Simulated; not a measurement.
Consider the substitution at a C–Ge bond: `[GeH3][CH]1[SiH2][SiH2]1` + NH₃ → `NC1[SiH2][SiH2]1` + GeH₄.

Calculated with an electronic-structure code (gas phase, PBE0-D4/def2-TZVP geometries, no zero-point term in ΔE). CCSD(T)/CBS adds triple-zeta CCSD(T) − MP2 to the extrapolated MP2 energy (def2 sets, frozen cores). This one scheme is used for every species. DFT in def2-TZVPP. B3LYP here is the variant with VWN-RPA as its local correlation; programs differ in this. For Ge outer-core shells are correlated without core-valence functions, which leaves a few kJ/mol of doubt a bond. Scalar relativity is left out up to krypton. Each species was taken in one conformer, which may not be the lowest.

`[GeH3][CH]1[SiH2][SiH2]1`:

Z-matrix (Å, degrees):
```
Ge
C 1 1.941
H 1 1.540 2 110.7
H 1 1.540 2 110.7 3 121.2
H 1 1.540 2 108.7 3 -119.4
Si 2 1.895 1 118.0 3 161.4
Si 2 1.895 1 118.0 3 77.2
H 2 1.090 1 111.1 3 -60.7
H 6 1.482 2 116.0 1 0.4
H 6 1.482 2 116.2 1 136.5
H 7 1.482 2 116.2 1 -136.6
H 7 1.482 2 116.0 1 -0.4
```

NH₃:

Cartesian coordinates in Å:
```
N 0.095 0.259 -0.058
H -0.742 0.284 0.511
H -0.134 -0.254 -0.900
H 0.781 -0.289 0.447
```

`NC1[SiH2][SiH2]1`:

Cartesian coordinates in Å:
```
N 0.874 0.257 -1.361
C 0.585 -0.222 -0.027
Si -0.404 0.995 1.070
Si -1.176 -0.932 0.210
H 1.088 -0.503 -1.995
H 1.652 0.905 -1.368
H 1.369 -0.774 0.507
H 0.016 1.093 2.489
H -0.704 2.304 0.447
H -2.013 -0.964 -1.010
H -1.286 -2.157 1.039
```

GeH₄:

Cartesian coordinates in Å:
```
Ge 0.000 0.000 0.000
H 0.587 0.311 -1.383
H -0.657 1.262 0.573
H 1.122 -0.463 0.939
H -1.051 -1.110 -0.128
```

```json
{"level": "PBE-D4", "ΔE (kJ/mol)": "94.9"}
{"level": "PBE0-D4", "ΔE (kJ/mol)": "99.9"}
{"level": "ωB97X-V", "ΔE (kJ/mol)": "97.5"}
{"level": "B2PLYP", "ΔE (kJ/mol)": "100.2"}
{"level": "B3LYP", "ΔE (kJ/mol)": "89.8"}
{"level": "MP2/def2-TZVPP", "ΔE (kJ/mol)": "118.5"}
{"level": "HF/CBS(def2)", "ΔE (kJ/mol)": "95.2"}
{"level": "MP2/CBS(def2)", "ΔE (kJ/mol)": "121.3"}
```

Q: What does CCSD(T)/CBS give? (Estimate.)

A: the program gave: +111.5 kJ/mol. The listed levels differ from it by -16.6, -11.6, -14.0, -11.3, -21.7, 7.0, -16.3, 9.8 kJ/mol.

Largest T1 diagnostic among the species: 0.013.

In def2-TZVPP, CCSD(T) changes the Hartree–Fock value by +12.7 kJ/mol (the triples alone add +1.6 kJ/mol) and MP2 changes it by +22.5 kJ/mol. The D4 term adds +6.1 kJ/mol with B3LYP and +3.5 kJ/mol with PBE0; it sums over pairs of atoms, weighted by their polarisabilities, and B3LYP, whose exchange is more repulsive, gets the larger term.

CCSD(T)/CBS has its own doubt, a few kJ/mol and more with outer-core shells, so smaller differences from it don't rank the levels.

Wall times of runs on species here (4 to 12 atoms): PBE-D4/def2-TZVPP single point (4 runs), 0.8 to 4.1 s each on 2 to 4 threads; PBE0-D4/def2-TZVPP single point (4 runs), 0.46 to 4.9 s each on 2 to 4 threads; wB97X-V/def2-TZVPP single point (4 runs), 1.9 to 14 s each on 2 to 4 threads; PBE0-D4/def2-TZVP relaxation (4 runs), 2.4 to 61 s each on 2 to 4 threads; PBE0-D4/def2-TZVP vibrational analysis (3 runs), 7.5 s to 4.7 min each on 2 threads; CCSD(T)/def2-TZVPP single point (4 runs), 1.6 s to 9.4 min each on 2 to 4 threads. They ran on various AMD EPYC, Arm Neoverse and Intel Xeon processors (where recorded). Some hosts were shared with other jobs. The program was a development build.
